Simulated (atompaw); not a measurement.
Cutoff test, indium (In), PAW (atompaw)

atompaw 4.2.0.5 input, output lines left out:

```
In 49
GGA-PBE scalarrelativistic loggrid 1500 logderivrange -3 5 201
5 5 4 0 0 0
5 1 1
0 0 0
c
c
c
c
v
c
c
c
v
c
v
2
2.90 2.70 2.25 2.00
y
1.75
n
y
1.2
n
y
4
n
custom rrkj gramschmidtortho besselshape
3 0 troulliermartins
1.90
1.90
2.90
2.90
2.90
2.90
```

The pseudo-atom Hamiltonian at the reference potential is diagonalised in spherical Bessel functions j_l(qr) that vanish at 20 bohr, with q² up to the cutoff. All-electron valence levels (Ry): 5s -0.6035, 5p -0.1851, 4d -1.3688.

Q: How do the lowest levels (Ry) of each channel move with the cutoff, and are there ghosts?

A:

| cutoff (Ry) | s #1 | s #2 | p #1 | d #1 | d #2 | f #1 | f #2 | Σ f·Δε (mRy) |
| --- | --- | --- | --- | --- | --- | --- | --- | --- |
| 8 | -2.4824 | -0.5923 | -0.1851 | -1.3373 | 0.0459 | 0.0989 | 0.2198 | 337.7 |
| 10 | -3.2112 | -0.6017 | -0.1851 | -1.3656 | 0.0450 | 0.0989 | 0.2198 | 35.4 |
| 12 | -3.6951 | -0.6030 | -0.1851 | -1.3685 | 0.0444 | 0.0989 | 0.2198 | 3.7 |
| 15 | -4.0041 | -0.6031 | -0.1851 | -1.3686 | 0.0440 | 0.0989 | 0.2198 | 2.9 |
| 18 | -4.2715 | -0.6032 | -0.1851 | -1.3687 | 0.0438 | 0.0989 | 0.2198 | 1.2 |
| 21 | -4.3716 | -0.6034 | -0.1851 | -1.3688 | 0.0437 | 0.0989 | 0.2198 | 0.5 |
| 25 | -4.4325 | -0.6034 | -0.1851 | -1.3688 | 0.0436 | 0.0989 | 0.2198 | 0.3 |
| 30 | -4.4758 | -0.6035 | -0.1851 | -1.3688 | 0.0436 | 0.0989 | 0.2198 | 0.2 |
| 400 | -4.4909 | -0.6035 | -0.1851 | -1.3688 | 0.0436 | 0.0989 | 0.2198 | 0.0 |

Result: ghost state, extra bound levels that the all-electron valence spectrum of the same l lacks: s at -61.1 eV (a true bound ghost makes a file unfit for plane-wave use); 10 mRy is reached at 12 Ry and 1 mRy at 21 Ry.

Run time: the atompaw run behind this took 3.9 s on one thread (processor not recorded).
